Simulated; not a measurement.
Spin states of silole, started from a rough parent molecule geometry. Each multiplicity (1, 3) was relaxed separately from this start (or a copy with other small noise):

```xyz
11

C     -1.0180     0.7630    -0.3804
C      0.2185     1.2855    -0.2553
Si     1.4182    -0.0742     0.3064
C     -0.0804    -1.2542     0.2711
C     -1.2124    -0.6293    -0.0623
H     -1.9090     1.3599    -0.6643
H      0.4445     2.3001    -0.4468
H      2.0024     0.0988     1.5843
H      2.4098    -0.4627    -0.7638
H     -0.0706    -2.3235     0.5076
H     -2.2028    -1.0633    -0.0965
```

Charge 0. Energies are electronic, without zero-point terms. Runs at multiplicity 5 are not shown (unconverged, doubtful or too high), so this orders the listed states alone. The multiplicity alone is fixed; the spatial state is the one that the search reached.

Q: Give the order of the spin states from PBE0/def2-TZVP (unrestricted).

A: Singlet < triplet. The singlet lies lowest; the triplet follows 45.1 kcal/mol above it.

```
state    ΔE (kcal/mol)  <S²>  point group     bonding  Hessian
-------  -------------  ----  -----------  ----------  -------
singlet            0.0  0.00          C2v  same bonds  minimum
triplet           45.1  2.01          C2v  same bonds  minimum
```

- singlet: Bonds (Å): C1–C2 1.342, C1–C5 1.477, C1–H6 1.087, C2–Si3 1.863, C2–H7 1.082, Si3–C4 1.863, Si3–H8 1.489, Si3–H9 1.489 (the first ones only); angles (°): C2–C1–C5 117.1, C2–C1–H6 123.5, C5–C1–H6 119.4, C1–C2–Si3 106.5, C1–C2–H7 122.5, Si3–C2–H7 131.0, C2–Si3–C4 92.8, C2–Si3–H8 113.9 (the first ones only).
- triplet: Distances (Å): C1–C2 1.453, C1–C5 1.359, C1–H6 1.085, C2–Si3 1.853, C2–H7 1.083, Si3–C4 1.853, Si3–H8 1.494, Si3–H9 1.494 (the first ones only); angles (°): C2–C1–C5 115.8, C2–C1–H6 122.0, C5–C1–H6 122.2, C1–C2–Si3 109.0, C1–C2–H7 120.3, Si3–C2–H7 130.7, C2–Si3–C4 90.3, C2–Si3–H8 115.2 (the first ones only).
